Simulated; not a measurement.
## Correcting a cheap level on molecular compounds of S

The atomisation energy (no zero-point term) in kJ/mol of 7 molecular compounds of S: x at SPW92/def2-TZVPP, y at CCSD(T)/CBS estimate. Shapes, held fixed at every level: PBE0-D4/def2-TZVP. Flexible molecules stand in one conformer, not always the lowest. Programs: an electronic-structure code.

| molecule | x (kJ/mol) | y (kJ/mol) |
| --- | --- | --- |
| C3H6S ((methylthio)ethene) | 4386 | 3833 |
| CH5BO2S2 (SMILES CSSB(O)O) | 5012 | 4292 |
| C3H8S (2-propanethiol) | 5054 | 4462 |
| C3H8S2 (methyl ethyl disulfide) | 5403 | 4721 |
| C4H10S (2-methyl-2-propanethiol) | 6462 | ? |
| C5H12S (tert-butyl methyl sulfide) | 7854 | 6929 |
| C5H13AlS (SMILES CC(C)[S][Al]([CH3])[CH3]) | 8506 | 7555 |

Question: Fit y = c + s·x to the known rows and predict y for C4H10S.

Answer: 
1. Means of the 6 rows: x = 6035.83, y = 5298.7.
2. Σ(Δx)² = 14542113, Σ(Δx·Δy) = 13173536, so the slope is 13173536/14542113 = 0.90589.
3. Intercept: 5298.7 − (0.90589) × 6035.83 = -169.1. The largest residual of the fit is 79.
4. C4H10S: -169.1 + 0.90589 × 6462 = 5685 kJ/mol.

CCSD(T)/CBS estimate gives 5704 kJ/mol, so the prediction is off by -19 kJ/mol, within the largest residual. Uncorrected, SPW92/def2-TZVPP misses C4H10S by +758 kJ/mol, and the other rows by 737 on average. The line removes about 95 % of this miss. Left out in turn, the other rows are missed by 49 kJ/mol on average. The CBS estimate extrapolates MP2 from def2-TZVPP and def2-QZVPP and adds CCSD(T) − MP2 in the triple-zeta set, cores frozen.

Timing: 21 timed runs behind this (inputs of 10 to 20 atoms) took 0.85 s to 5.8 min of wall time each (median 14 s), on 2 to 4 threads of various AMD EPYC, Arm Neoverse and Intel Xeon processors (where recorded), plus one NVIDIA H100 GPU for 6 of the runs. Some hosts and some GPUs were shared, and the program was a development build.
